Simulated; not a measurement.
Results at the PBE0-D4/def2-TZVP geometry: size of the dipole moment (B3LYP/def2-TZVPP) 1.92 D; HOMO energy (B3LYP/def2-TZVPP) -5.58 eV; LUMO energy (PBE/def2-TZVPP) -3.16 eV.

Q: Which molecule gave them?
A. `CCC(C)Br`
B. `C#C[SiH2]S`
C. `C1=C[SiH2]1`
D. `[F][Ga]1[BH][GaH]1`

A: D. The others give `CCC(C)Br`: 2.24, -7.49, -0.87; `C#C[SiH2]S`: 0.73, -7.28, -1.50; `C1=C[SiH2]1`: 0.38, -7.28, -1.36.

B3LYP here is the variant with VWN-RPA as its local correlation; programs differ in this.

Wall-clock times of runs on species here: PBE0-D4/def2-TZVP vibrational analysis (4 runs), 27 s to 2.5 min each. They ran on 2 threads of various AMD EPYC, Arm Neoverse and Intel Xeon processors, plus one NVIDIA H100 GPU for one of the runs. Shared hosts and GPUs; development build.
